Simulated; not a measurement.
Values are calculated unless marked as measured or tabulated.
Bk4+, 93 electrons, occupied as [Rn] 5f7 (the NIST ground configuration). Code: a radial shooting solver on a logarithmic mesh with Libxc functionals. Model: scalar-relativistic Kohn-Sham, Slater X-alpha with alpha = 0.667, spin-polarised, spherical densities, point nucleus; open shells are filled with parallel spins first (spin-orbit coupling, left out, can overturn this in heavy ions).

X-ray form factor f0, the Fourier transform of the density (f0(0) = 93):

sin(theta)/lambda (1/angstrom)  f0 (electrons)
0.05                                    92.166
0.1                                     89.796
0.15                                    86.248
0.2                                     81.984
0.25                                    77.450
0.3                                     72.984
0.4                                     64.969
0.5                                     58.391
0.6                                     52.960
0.8                                     44.351
1                                       37.810
1.25                                    31.537
1.5                                     26.525
2                                       19.195

Run time: the calculation behind this took 0.39 s on one thread (processor not recorded).
